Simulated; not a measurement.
The same substitution along the group O, S, Se.

Computed with an electronic-structure code on PBE0-D4/def2-TZVP structures; ΔE is electronic, products minus reactants. CCSD(T)/CBS adds triple-zeta CCSD(T) − MP2 to the extrapolated MP2 energy (def2 sets, frozen cores). This one scheme is used for every species. Double bonds are as drawn, so ΔE can hold a change between cis and trans. For Se outer-core shells are correlated without core-valence functions, which leaves a few kJ/mol of doubt a bond. Scalar relativity is left out up to krypton. Each species was taken in one conformer, which may not be the lowest.

```
                              reaction  CCSD(T)/CBS(def2) (kJ/mol)
     `C/N=C/O` + NH₃ → `C/N=C\N` + H₂O                           1
     `C/N=C/S` + NH₃ → `C/N=C\N` + H₂S                           ?
`C/N=C/[SeH]` + NH₃ → `C/N=C\N` + H₂Se                          -9
```

(1) Fill in the missing values. (Estimate.)

Largest T1 diagnostic: 0.013, for `C/N=C/O`.

## Answers

(1) Computed: `C/N=C/S` + NH₃ → `C/N=C\N` + H₂S: -9.1 kJ/mol.

Wall-clock times of runs on species here: PBE0-D4/def2-TZVP vibrational analysis (7 runs), 0.8 s to 2.2 min each. They ran on 2 threads of various AMD EPYC, Arm Neoverse and Intel Xeon processors (where recorded). Some shared hosts; development build.
